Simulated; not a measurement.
Reactions of CH$_{6}$OSSi, SMILES `CS[SiH2]O`.

Gas-phase electronic energies from the program, PBE0-D4/def2-TZVP geometries. CCSD(T)/CBS adds triple-zeta CCSD(T) − MP2 to the extrapolated MP2 energy (def2 sets, frozen cores). This one scheme is used for every species. Functionals use def2-TZVPP. Triplets are unrestricted, without spin–orbit coupling. Elements past krypton have def2 core potentials. For I, Se outer-core shells are correlated without core-valence functions, which leaves a few kJ/mol of doubt a bond. Scalar relativity is left out up to krypton. Each species was taken in one conformer, which may not be the lowest.

```csv
reaction,PBE0-D4 (kJ/mol),B2PLYP (kJ/mol),r2SCAN-D4 (kJ/mol),CCSD(T)/CBS(def2) (kJ/mol)
`CS[SiH2]O` → `O[SiH]` + CH₃SH,265,245,272,254
`CS[SiH2]O` + `O[SiH2][SiH3]` → `O[SiH2]O[SiH2][SiH3]` + CH₃SH,-52,-64,-56,-62
`CS[SiH2]O` → `[CH2]` (triplet) + `O[SiH2]S`,422,413,401,423
`CS[SiH2]O` + H₂ → `O[SiH3]` + CH₃SH,55,45,59,53
`CS[SiH2]O` + `N[SiH](O)F` → `O[SiH2]N[SiH](O)F` + CH₃SH,2,-6,0,-5
`CS[SiH2]O` + H₂Se → `CS[SiH2][SeH]` + H₂O,24,41,34,29
`CS[SiH2]O` + HI → `CS[SiH2]I` + H₂O,-1,15,9,2
`CS[SiH2]O` → H₂ + `CS[Si]O`,155,145,156,150
`CS[SiH2]O` → `[SiH3]OCS`,160,154,161,160
`CS[SiH2]O` + `O[SiH3]` → `CS[SiH2]O[SiH3]` + H₂O,-19,-15,-16,-23
```

Largest T1 diagnostic: 0.016, for `O[SiH]`.

Wall times of runs on species here: PBE0-D4/def2-TZVP relaxation (19 runs), 0.15 s to 3.6 min each. They ran on 2 to 4 threads of various AMD EPYC, Arm Neoverse and Intel Xeon processors (where recorded), plus one NVIDIA H100 GPU for one of the runs. Some shared hosts and GPUs; development build.
